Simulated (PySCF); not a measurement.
Compound: C5H8O2.
Bonds: C1–O2, O2–C3, C3–O4 (double), C3–C5, C5–C6, C6–C7, C5–C7. Hydrogens: H8, H9, H10 on C1; H11 on C5; H12, H13 on C6; H14, H15 on C7.

Torsions of this conformer, `[CH3:1][O:2][C:3](=[O:4])[CH:5]1[CH2:6][CH2:7]1`: C1–O2–C3–O4 0°, O2–C3–C5–C6 -146°.

The closed-shell ground state was solved at several levels (PySCF, density fitting, gas phase, non-relativistic). Isolated species at its PBE0-D3(BJ)/def2-SVP geometry (one conformer only).

| level | basis functions | HOMO (eV) | LUMO (eV) | gap (eV) | dipole (D) |
| --- | --- | --- | --- | --- | --- |
| B3LYP/6-31G* | 114 | -7.33 | 0.48 | 7.81 | 1.57 |
| B97-2/pcSseg-1 | 159 | -7.70 | 0.29 | 7.99 | 1.64 |
| PBE0/cc-pVTZ | 322 | -7.93 | 0.41 | 8.34 | 1.67 |
| PBE0/6-31G | 79 | -7.85 | 0.42 | 8.27 | 1.49 |
| B3LYP/pcJ-0 | 115 | -7.64 | 0.07 | 7.71 | 1.52 |
| PBE0/def2-TZVP | 265 | -7.98 | 0.35 | 8.33 | 1.70 |
| OPBE/pcSseg-1 | 159 | -6.22 | -0.60 | 5.62 | 1.58 |
| B97-2/pcSseg-2 | 364 | -7.70 | 0.23 | 7.93 | 1.71 |
| LDA/pcSseg-1 | 159 | -6.55 | -0.98 | 5.57 | 1.62 |
| mPW1PW91/pcSseg-1 | 159 | -8.05 | 0.34 | 8.39 | 1.64 |
| B97-D/pcSseg-1 | 159 | -6.33 | -0.63 | 5.70 | 1.62 |
| B3LYP/cc-pVTZ | 322 | -7.67 | 0.14 | 7.81 | 1.67 |
| wB97X-D/def2-SVPD | 210 | -10.04 | 2.06 | 12.10 | 1.73 |

**Question.** Estimate the row for PBE0/cc-pVDZ, a basis of 138 functions; the other rows only guide the guess.

**Answer.** HOMO -7.72 eV, LUMO 0.62 eV, gap 8.34 eV, dipole 1.56 D.

**Question.** Over all these levels, which gives the widest orbital gap and which the narrowest?

**Answer.** wB97X-D/def2-SVPD (range-separated hybrid) has the widest, 12.10 eV, and LDA/pcSseg-1 (LDA) the narrowest, 5.57 eV. Functional and basis both differ between the two, so the spread mixes both effects.

**Question.** How much does the basis alone move the frontier levels among the 4 PBE0 rows (the withheld one included)?

**Answer.** The HOMO by 0.26 eV and the LUMO by 0.27 eV. By rising basis size (HOMO, LUMO in eV): 6-31G -7.85, 0.42; cc-pVDZ -7.72, 0.62; def2-TZVP -7.98, 0.35; cc-pVTZ -7.93, 0.41.

**Question.** In the pcSseg-1 basis, how does the gap go with the fixed share of exact exchange?

**Answer.** LDA (0 %) 5.57 eV; OPBE (0 %) 5.62 eV; B97-D (0 %) 5.70 eV; B97-2 (21 %) 7.99 eV; mPW1PW91 (25 %) 8.39 eV. Each rise in the share widens the gap here.

**Question.** How far do the dipole and the HOMO energy spread over the levels?

**Answer.** The dipole runs from 1.49 to 1.73 D (mean 1.62 D) and the HOMO from -10.04 to -6.22 eV.

Time and hardware: 14 timed runs behind this (inputs of 15 atoms) needed 6.3 s to 4.1 min of wall time each (median 19 s), on one thread of Arm Neoverse V2 (where recorded). Of these: PBE0/6-31G NMR shielding, 6.3 s; B3LYP/6-31G* indirect spin-spin coupling, 13 s; mPW1PW91/pcSseg-1 NMR shielding, 15 s; OPBE/pcSseg-1 NMR shielding, 25 s; PBE0/cc-pVTZ NMR shielding, 42 s; TDDFT wB97X-D/def2-SVPD, 4.1 min. This isn't a like-for-like benchmark. Some hosts were shared with other jobs.
